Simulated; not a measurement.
A nudged elastic band was laid between two geometries of BFH3NO + H2 (9 atoms, charge 0, multiplicity 1).

Computed with RKS BHLYP-D4/6-31G*.

- movable images: 7
- climbing image: yes
- spring: 5.0 eV/Å²
- optimiser: quadratic models (default)
- start path: through a guess of the saddle point
- force threshold: 0.05 eV/Å
- iteration limit: 60
- end points: relaxed

Initial state:

```xyz
9
Properties=species:S:1:pos:R:3
B -0.159 -0.426 -0.445
F -0.042 -0.186 0.871
O 0.960 -0.660 -1.179
H 1.749 -0.623 -0.642
N -1.424 -0.432 -1.032
H -2.259 -0.260 -0.510
H -1.560 -0.604 -2.007
H 0.120 2.717 2.119
H 0.078 2.029 1.860
```

Final state:

```xyz
9
Properties=species:S:1:pos:R:3
B -0.659 0.412 -0.261
F 1.427 1.042 2.299
O 0.621 -0.007 0.023
H 0.925 -0.775 -0.460
N -1.464 -0.209 -1.217
H -1.201 -1.000 -1.773
H -2.391 0.116 -1.404
H -1.057 1.345 0.351
H 1.265 0.630 1.477
```

(1) What changes between the two ends?

(2) What energy profile does the band end with?

(3) What is the geometry of the highest image?

The band took 36 iterations and about 10 core-minutes.

Results:

(1) Bonds broken: B1–F2, H8–H9. Bonds formed: B1–H8, F2–H9. BFH3NO + H2 becomes BH4NO + FH.

(2) It converged. The highest image is number 5 of 0 to 8, 3.08 eV above the first end and 1.73 eV above the last; the last end lies 1.35 eV above the first. The profile has 2 maxima (images 2, 5) with wells between them (image 4): this band takes more than one step, which may be the mechanism or a detour left from its start path. Neighbouring images differ by up to 2.8 eV, so the band resolves the path poorly. A vibrational analysis at the climbing image gives one clearly imaginary mode, 1377i cm⁻¹: a first-order saddle point. The orbitals stay closed-shell, which can raise the energy where a bond breaks towards radicals; this wasn't checked here.

| image | path coordinate (Å) | energy (eV) | B1–F2 (Å) | H8–H9 (Å) | B1–H8 (Å) |
| --- | --- | --- | --- | --- | --- |
| 0 | 0.00 | 0.00 | 1.34 | 0.74 | 4.07 |
| 1 | 1.55 | 0.03 | 1.34 | 0.74 | 3.50 |
| 2 | 3.10 | 0.43 | 1.33 | 0.74 | 3.51 |
| 3 | 4.65 | 0.35 | 1.33 | 0.74 | 3.51 |
| 4 | 6.20 | 0.24 | 1.33 | 0.73 | 2.58 |
| 5 | 7.75 | 3.08 | 1.67 | 1.00 | 1.35 |
| 6 | 9.17 | 1.59 | 2.71 | 2.06 | 1.19 |
| 7 | 10.59 | 1.35 | 3.09 | 2.71 | 1.18 |
| 8 | 12.00 | 1.35 | 3.36 | 2.68 | 1.18 |

(3) 
```xyz
9
Properties=species:S:1:pos:R:3
B -0.033 0.229 -0.032
F -0.224 0.280 1.631
O 1.164 -0.397 -0.235
H 1.220 -0.762 -1.116
N -1.211 -0.061 -0.778
H -1.422 -1.026 -0.954
H -2.046 0.465 -0.602
H 0.072 1.573 0.089
H -0.056 1.253 1.031
```

The run took 10 min on 1 thread of Arm Neoverse V1, with other jobs on the host, peak memory 0.13 GiB.
